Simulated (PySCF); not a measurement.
Theory: PySCF, delta-SCF UKS SCAN, pcX-2 on the ionised atom, pcseg-1 elsewhere, spin-free X2C. Geometries: PBE0-D3(BJ)/def2-SVP; isolated species, one conformer each. Values against the vacuum level.

Question: Order these sites by rising C 1s binding energy.
A. C2 in `[CH:1]#[C:2][C:3]([Cl:4])([GeH3:5])[GeH3:6]`
B. C4 in `[CH3:1][b-:2]1[cH:3][cH:4][cH:5][cH:6][c:7]1[CH3:8]`
C. C1 in `[CH3:1][C:2](=[O:3])[F:4]`
D. C2 in `[F:1][C:2]([F:3])=[CH:4][Br:5]`

Answer: B (284.65 eV), A (290.90 eV), C (292.20 eV), D (295.76 eV).

From the lowest up, the atoms are bonded to: 2 C (aromatic in the SMILES) and H in a species of charge -1 (284.65); C (triple bond) and C (290.90); C and 3 H (292.20); 2 F and C (double bond) (295.76).

1 of these hole states is spin-contaminated (⟨S²⟩ 0.86, against 0.75; counted from 0.85) and less certain. The basis sets have no added diffuse functions, a weakness for anions.

Run times: 4 timed runs behind this (inputs of 6 to 18 atoms) took 10 s to 2 min of wall time each, on one thread of Arm Neoverse V1 (where recorded). Some hosts were shared with other jobs, which can slow a run.
